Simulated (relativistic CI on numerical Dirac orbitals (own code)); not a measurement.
The 5f ions of charge 1+

These numbers are calculated, not measured: Dirac-Coulomb-Breit CI, KLI orbitals optimised for each configuration, model QED, unscaled Slater integrals (own radial code, finite nucleus).

Each species is treated in one configuration, given outside its closed core, with all valence electrons in the open shell. Radial values are for the open shell of highest l, unscaled and averaged over j; ζ includes the Breit term. Labels give the leading LS character, summed over repeated terms.

```
Ion  Configuration  Its lowest level  LS weight (%)    g_J  g√(J(J+1))  F² (cm⁻¹)  F⁴ (cm⁻¹)  ζ (cm⁻¹)
Ac+            5f²                 ?              ?      ?           ?          ?          ?         ?
Th+            5f³            ⁴I°9/2             94  0.737        3.67      38640      23880     628.6
Pa+            5f⁴               ⁵I4             94  0.612        2.74      46750      29240     940.6
 U+            5f⁵            ⁶H°5/2             88  0.321        0.95      52950      33380      1241
Np+            5f⁶               ⁷F0             76               0.00      58120      36840      1541
Pu+            5f⁷            ⁸S°7/2             90  1.972        7.82      62630      39870      1849
Am+            5f⁸               ⁷F6             85  1.473        9.54      66700      42610      2167
Cm+            5f⁹           ⁶H°15/2             81  1.304       10.41      70440      45120      2497
Bk+           5f¹⁰               ⁵I8             83  1.226       10.40      73940      47470      2842
Cf+           5f¹¹           ⁴I°15/2             93  1.190        9.50      77230      49690      3202
Es+           5f¹²               ³H6             98  1.163        7.53      80370      51790      3580
Fm+           5f¹³            ²F°7/2            100  1.142        4.53                            3975
```

Task: Fill in the row of Ac+.

Result: Its lowest level ³H4; LS weight (%) 97; g_J 0.806; g√(J(J+1)) 3.60; F² (cm⁻¹) 26200; F⁴ (cm⁻¹) 15820; ζ (cm⁻¹) 266.9.

NIST ASD lists another ground level for Th+ (2D3/2), Pa+ (3H4), U+ (4I°9/2), Np+ (7L5), Pu+ (8F1/2), Am+ (9S°4), Cm+ (8S°7/2), Bk+ (7H°8), Cf+ (6I17/2), Es+ (5I°8), Fm+ (4H13/2).

At low charge ζ of a weakly bound d or f electron comes out too small.

Run times: 12 timed runs behind this took 0.21 to 0.32 s of wall time each (median 0.26 s), on one thread (processor not recorded).
